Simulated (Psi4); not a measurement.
Input for Psi4:
```
memory 2 GB

molecule mol {
0 2
  O     0.264547    1.297740    0.280384
  C    -0.004937    0.128213    0.028737
  N     0.987146   -0.787170   -0.208322
  C    -1.338914   -0.381891   -0.040479
  H     0.796015   -1.749307   -0.416363
  H    -1.542815   -1.412839   -0.263429
  H    -2.158567    0.288386    0.136211
  H     1.942071   -0.475899   -0.170782
}

set basis 3-21g
set reference uhf
set puream true

energy('ccsd(t)')
print_variables()
```

What is the nuclear repulsion energy, which depends on the geometry alone?

114.7679 Eh

What is the computed total energy (CCSD(T)/3-21G)?

-206.6117 Eh

This total energy belongs to the state on which the SCF converged, which isn't shown to be the lowest.

Roughly what does it cost on one core?

roughly 20 core-seconds.
